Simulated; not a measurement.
A nudged elastic band was laid between two geometries of CH₉AlOSi (13 atoms, charge 0, multiplicity 1).

Level of theory: RKS B3LYP-D4/def2-SVP.

```json
{
 "movable images": "5",
 "climbing image": "yes",
 "spring": "5.0 eV/Å²",
 "optimiser": "quadratic models (default)",
 "start path": "through a guess of the saddle point",
 "force threshold": "0.05 eV/Å",
 "iteration limit": "60",
 "end points": "relaxed"
}
```

Image 0:

```xyz
13
Properties=species:S:1:pos:R:3
Al -0.961 -0.542 0.506
Si 0.916 -2.086 0.951
H -2.086 -0.908 -0.564
H -1.393 0.410 1.719
H 1.060 0.812 -0.301
O 0.137 0.733 -0.590
C -0.367 1.972 -1.113
H 0.903 -2.750 2.294
H 1.118 -3.171 -0.065
H 2.199 -1.285 0.919
H -1.368 1.757 -1.509
H -0.440 2.732 -0.319
H 0.281 2.324 -1.929
```

Image 6:

```xyz
13
Properties=species:S:1:pos:R:3
Al -1.330 -0.129 0.130
Si 1.353 -2.001 0.947
H -1.991 -1.481 -0.342
H -1.193 0.302 1.651
H 0.701 -0.970 0.069
O -0.978 1.000 -1.100
C -0.425 2.276 -1.213
H 0.310 -2.600 1.819
H 1.957 -3.025 0.055
H 2.392 -1.310 1.756
H -0.304 2.784 -0.236
H 0.572 2.234 -1.691
H -1.064 2.919 -1.846
```

(1) Which bonds break or form, and what moves?

(2) What energy profile does the band end with?

(3) What is the geometry of the highest image?

Answers

(1) Bonds broken: Al1–Si2, H5–O6. Bonds formed: Si2–H5. CH9AlOSi becomes CH5AlO + H4Si.

(2) The run converged. The highest image is number 3 of 0 to 6, 0.96 eV above the first end and 1.40 eV above the last; the last end lies 0.44 eV below the first. Beside the main top the profile has a ripple of under 15 meV (maxima at images 1, 3), which may be a very shallow well or noise. Neighbouring images differ by up to 1.3 eV, so the band resolves the path poorly. A vibrational analysis at the climbing image gives one clearly imaginary mode, 1301i cm⁻¹: a first-order saddle point. The orbitals stay closed-shell, which can raise the energy where a bond breaks towards radicals; this wasn't checked here.

| image | path coordinate (Å) | energy (eV) | Al1–Si2 (Å) | H5–O6 (Å) | Si2–H5 (Å) |
| --- | --- | --- | --- | --- | --- |
| 0 | 0.00 | 0.00 | 2.47 | 0.97 | 3.16 |
| 1 | 1.54 | 0.03 | 2.47 | 0.97 | 3.14 |
| 2 | 3.07 | 0.02 | 2.47 | 0.97 | 3.10 |
| 3 | 4.61 | 0.96 | 2.69 | 1.26 | 1.89 |
| 4 | 5.89 | -0.39 | 3.30 | 2.49 | 1.50 |
| 5 | 7.17 | -0.43 | 3.38 | 2.72 | 1.50 |
| 6 | 8.45 | -0.44 | 3.37 | 2.84 | 1.50 |

(3) 
```xyz
13
Properties=species:S:1:pos:R:3:forces:R:3
Al -1.298 -0.441 0.424 0.01 0.00 0.00
Si 1.148 -1.538 0.690 0.00 0.00 0.00
H -2.241 -1.620 -0.031 0.00 0.00 0.00
H -1.512 0.478 1.695 0.00 0.00 0.00
H 0.334 -0.281 -0.457 0.00 0.00 0.00
O -0.516 0.481 -0.993 -0.01 0.00 0.01
C -0.167 1.857 -1.035 0.00 0.00 0.00
H 0.515 -2.251 1.853 0.00 0.00 0.00
H 1.654 -2.592 -0.240 0.00 0.00 0.00
H 2.312 -0.780 1.243 0.00 0.00 0.00
H -1.061 2.481 -0.867 0.00 0.00 0.00
H 0.578 2.107 -0.259 0.00 0.00 0.00
H 0.253 2.100 -2.023 0.00 0.00 0.00
```

Time of the run: 3.3 min on 2 threads of Intel(R) Xeon(R) 6975P-C (Granite Rapids), with other jobs on the host, peak memory 0.25 GiB.
